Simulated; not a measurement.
Results at the PBE0-D4/def2-TZVP geometry: HOMO–LUMO gap (PBE0/def2-TZVPP) 4.49 eV; HOMO energy (PBE0/def2-TZVPP) -6.52 eV; ideal-gas entropy at 298 K and 1 bar (rigid rotor, harmonic PBE0-D4/def2-TZVP) 340 J/(mol·K).

Each molecule was computed in one conformer, which needn't be the lowest.

(1) Which molecule gave them?
A. `BC[NH][GeH3]`
B. `N=[C](N)[InH2]`
C. `C=C(F)[SiH](O)F`
D. `C=C1[SiH2][Se]1`

Answers

(1) B. The others give `C=C(F)[SiH](O)F`: 7.33, -8.09, 354; `C=C1[SiH2][Se]1`: 5.63, -6.46, 312; `BC[NH][GeH3]`: 6.77, -6.93, 340.

Wall-clock times of runs on species here: PBE0-D4/def2-TZVP vibrational analysis (4 runs), 2.5 to 3.5 min each. They ran on 2 to 4 threads of Arm Neoverse V1 or Arm Neoverse V2. Shared hosts; development build.
